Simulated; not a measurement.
The numbers below are computed, except where a source is named.
Fm I, 100 electrons, occupied as [Rn] 5f12 7s2 (the NIST ground configuration).

Level of theory: Dirac Kohn-Sham, LDA (Slater exchange, Perdew-Wang correlation), spin-unpolarised, spherical densities, point nucleus; open shells are shared between the two j in proportion to 2j + 1 (a radial shooting solver on a logarithmic mesh with Libxc functionals).

Energy parts (hartree):
part                       energy
total                 -34906.1382
kinetic                45256.7918
electron-nucleus      -92480.9142
Hartree                12862.4102
exchange-correlation    -544.4260

Orbitals (lengths in bohr, moments of r in powers of bohr; <r^-3> diverges for s and p1/2):
[
 {"orbital": "1s1/2", "occ.": "2", "eigenvalue (hartree)": "-5235.463", "<r^-3>": "-"},
 {"orbital": "2s1/2", "occ.": "2", "eigenvalue (hartree)": "-1010.141", "<r^-3>": "-"},
 {"orbital": "2p1/2", "occ.": "2", "eigenvalue (hartree)": "-976.2087", "<r^-3>": "-"},
 {"orbital": "2p3/2", "occ.": "4", "eigenvalue (hartree)": "-761.2157", "<r^-3>": "48020"},
 {"orbital": "3s1/2", "occ.": "2", "eigenvalue (hartree)": "-261.4714", "<r^-3>": "-"},
 {"orbital": "3p1/2", "occ.": "2", "eigenvalue (hartree)": "-246.1292", "<r^-3>": "-"},
 {"orbital": "3p3/2", "occ.": "4", "eigenvalue (hartree)": "-195.5097", "<r^-3>": "12360"},
 {"orbital": "3d3/2", "occ.": "4", "eigenvalue (hartree)": "-172.1879", "<r^-3>": "2220"},
 {"orbital": "3d5/2", "occ.": "6", "eigenvalue (hartree)": "-162.4749", "<r^-3>": "1619"},
 {"orbital": "4s1/2", "occ.": "2", "eigenvalue (hartree)": "-69.64354", "<r^-3>": "-"},
 {"orbital": "4p1/2", "occ.": "2", "eigenvalue (hartree)": "-62.58793", "<r^-3>": "-"},
 {"orbital": "4p3/2", "occ.": "4", "eigenvalue (hartree)": "-48.83664", "<r^-3>": "3413"},
 {"orbital": "4d3/2", "occ.": "4", "eigenvalue (hartree)": "-37.92383", "<r^-3>": "586.4"},
 {"orbital": "4d5/2", "occ.": "6", "eigenvalue (hartree)": "-35.48747", "<r^-3>": "414.6"},
 {"orbital": "4f5/2", "occ.": "6", "eigenvalue (hartree)": "-21.09154", "<r^-3>": "107.6"},
 {"orbital": "4f7/2", "occ.": "8", "eigenvalue (hartree)": "-20.41468", "<r^-3>": "99.48"},
 {"orbital": "5s1/2", "occ.": "2", "eigenvalue (hartree)": "-15.98882", "<r^-3>": "-"},
 {"orbital": "5p1/2", "occ.": "2", "eigenvalue (hartree)": "-13.08308", "<r^-3>": "-"},
 {"orbital": "5p3/2", "occ.": "4", "eigenvalue (hartree)": "-9.49866", "<r^-3>": "883.5"},
 {"orbital": "5d3/2", "occ.": "4", "eigenvalue (hartree)": "-5.30848", "<r^-3>": "130.0"},
 {"orbital": "5d5/2", "occ.": "6", "eigenvalue (hartree)": "-4.78012", "<r^-3>": "89.99"},
 {"orbital": "5f5/2", "occ.": "5.14286", "eigenvalue (hartree)": "-0.22416", "<r^-3>": "12.15"},
 {"orbital": "5f7/2", "occ.": "6.85714", "eigenvalue (hartree)": "-0.15212", "<r^-3>": "10.73"},
 {"orbital": "6s1/2", "occ.": "2", "eigenvalue (hartree)": "-2.20458", "<r^-3>": "-"},
 {"orbital": "6p1/2", "occ.": "2", "eigenvalue (hartree)": "-1.34652", "<r^-3>": "-"},
 {"orbital": "6p3/2", "occ.": "4", "eigenvalue (hartree)": "-0.80583", "<r^-3>": "120.9"},
 {"orbital": "7s1/2", "occ.": "2", "eigenvalue (hartree)": "-0.15708", "<r^-3>": "-"}
]

The highest occupied level is 5f7/2 at -4.139 eV. Summed over all electrons, <r^2> = 87.07 bohr^2, which gives a Langevin (diamagnetic) susceptibility term of -69 x 10^-6 cm^3/mol. For comparison, the ionisation energy in NIST's Atomic Spectra Database is 6.5 eV (semi-empirical). In exact Kohn-Sham theory the highest level is minus the ionisation energy, but local and semilocal functionals leave it too shallow, through self-interaction and a potential that decays too fast; potentials with the right tail come closer.

Beside tabulated values, note that spin-unpolarised runs miss the spin-polarisation part of the exchange energy of open shells.

The calculation behind this took 0.31 s (wall time) on one thread (processor not recorded).
